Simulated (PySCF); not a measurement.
CH₈AlP, singlet, at a GFN2-xTB geometry (such geometries of metal compounds can be far from the true shape). Base run: CASSCF(6,5)/6-31G* (PySCF).

The PySCF input:
```python
from pyscf import gto, scf, mcscf
import numpy

mol = gto.M(
    atom='''
Al   -0.63182231   -0.18997562    0.81072501
H     0.24253712   -1.40285027    1.32107004
H    -2.00197296   -0.64355305    0.20681078
C    -0.28056921    1.65828207    1.45956267
H    -1.21019449    2.19408379    1.68884174
H     0.26799510    2.29616260    0.75431857
H     0.30662241    1.66198188    2.38688122
P     0.61655423   -0.56779514   -1.35540810
H     1.94500519   -0.84609973   -1.08758871
H     0.82955223   -0.32844541   -2.70623215
H     0.26924729   -1.89436202   -1.52978110
''',
    basis='6-31g*',
    verbose=4,
)

mf = scf.RHF(mol)
mf.kernel()
mc = mcscf.CASSCF(mf, 5, 6)
mc.fix_spin_(ss=0.0)
mc.kernel()
occ = numpy.linalg.eigvalsh(mc.fcisolver.make_rdm1(mc.ci, mc.ncas, mc.nelecas))[::-1]
ss = mc.fcisolver.spin_square(mc.ci, mc.ncas, mc.nelecas)[0]
print('natural occupations', occ.round(4), ' <S^2>', round(ss, 4))
```

Variants of this job, named by their change:

```tsv
change	ΔE vs base (kcal/mol)	natural occupations	<S^2> of the state	core-seconds (rough)	outcome
base	0.000	2.00 1.98 1.98 0.02 0.02	0.00	20	converged
start = MP2 natural orbitals	1.92	2.00 1.98 1.98 0.02 0.02	0.00	20	converged
active space = 4 electrons, 6 orbitals	-1.71	1.98 1.97 0.02 0.01 0.01 0.00	0.00	20	converged
conv_tol = 1e-5	0.001	2.00 1.98 1.98 0.02 0.02	0.00	20	converged
active space = 4 electrons, 3 orbitals	11.30	2.00 1.98 0.02	0.00	10	converged
solver = newton	0.000	2.00 1.98 1.98 0.02 0.02	0.00	10	converged
active space = 10 electrons, 9 orbitals	-	-	-	-	not converged
fix_spin_ = off	0.000	2.00 1.98 1.98 0.02 0.02	0.00	20	converged
correction = SC-NEVPT2	-174.9	2.00 1.98 1.98 0.02 0.02	0.00	20	converged
state_average = 2 states	11.80	-	-	20	converged
orbitals = fixed (CASCI); correction = SC-NEVPT2	-172.7	2.00 2.00 2.00 0.00 0.00	0.00	1	converged
```

Active orbitals are taken around the Fermi level unless the row says otherwise; CASSCF can end in different local minima, and two programs can end on different orbitals. State-averaged rows give the lowest state.
